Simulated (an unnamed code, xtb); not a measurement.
One start, two levels: Ti(OH)4 (intended: SMILES [OH][Ti]([OH])([OH])[OH]), all coordinates scaled by 1.25.

```xyz
9

Ti     0.0465    -0.0525    -0.0987
O     -0.0725     0.3249    -2.2193
H     -0.2756     1.2337    -2.9732
O      0.5763     1.7467     0.9903
H     -0.1531     2.3443     1.7359
O     -1.8880    -0.6965     0.6587
H     -2.3002    -1.8254     0.6442
O      1.5065    -1.5983     0.3475
H      2.5600    -1.4770     0.9146
```
Charge 0, spin multiplicity 1.

With GFN2-xTB as run in xtb the first stationary point (minimum) lies 6.49 eV below the start; the intended bonds are there; point group S4.

What does PBE0/def2-TZVP, restricted as run in the unnamed code give from the same start?

The same connectivity: the first stationary point (minimum) lies 8.61 eV below the start; the intended bonds are there; point group C1.
Bond lengths (Å): Ti1–O2 1.805, Ti1–O4 1.801, Ti1–O6 1.801, Ti1–O8 1.798, O2–H3 0.958, O4–H5 0.958, O6–H7 0.958, O8–H9 0.958; angles (°): O2–Ti1–O4 110.3, O2–Ti1–O6 110.4, O2–Ti1–O8 108.0, O4–Ti1–O6 107.1, O4–Ti1–O8 110.9, O6–Ti1–O8 110.3, Ti1–O2–H3 129.8, Ti1–O4–H5 129.2, Ti1–O6–H7 131.3, Ti1–O8–H9 130.8.  Bonds are judged by distance (1.2 times the sum of covalent radii, 1.32 for bridging hydrogen, 1.5 where pieces are held stiffly; atoms across a flat four-ring of two O, N, S or halogen bridges, and doubly bridged s-block atoms, are not joined).
